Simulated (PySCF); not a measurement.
H9NSi3, SMILES [SiH3]N([SiH3])[SiH3]. Heavy atoms are numbered as in [SiH3:1][N:2]([SiH3:3])[SiH3:4]. Hydrogens are named by the atom that carries them.

Coordinates come from a TPSSh-D3(BJ)/def2-SVP optimisation.

These are HF/def2-TZVP in PySCF values and carry that method's errors.

ESP charges are fitted to the potential on shells at 1.4 to 2.0 van der Waals radii. Atomic charges (e), one atom of each kind:

```json
[
 {"atom": "Si1 (SiH3)", "Löwdin": "…", "meta-Löwdin": "0.78", "ESP fit": "0.33", "Mulliken": "0.40", "IAO": "0.95"},
 {"atom": "N2", "Löwdin": "…", "meta-Löwdin": "-0.99", "ESP fit": "-0.28", "Mulliken": "-0.68", "IAO": "-1.17"},
 {"atom": "H on Si1", "Löwdin": "…", "meta-Löwdin": "-0.15", "ESP fit": "-0.07", "Mulliken": "-0.06", "IAO": "-0.18"}
]
```

Complete the blanks. (The exact figures need the calculation; the answer reports its results.)


- Si1 (SiH3), Löwdin: 0.25
- N2, Löwdin: -0.25
- H on Si1, Löwdin: -0.05

Computed Mayer and Wiberg (Löwdin basis) orders of the bonds:
```tsv
bond	Mayer	Wiberg
Si1–N2	1.02	1.29
N2–Si3	1.02	1.29
N2–Si4	1.02	1.29
```
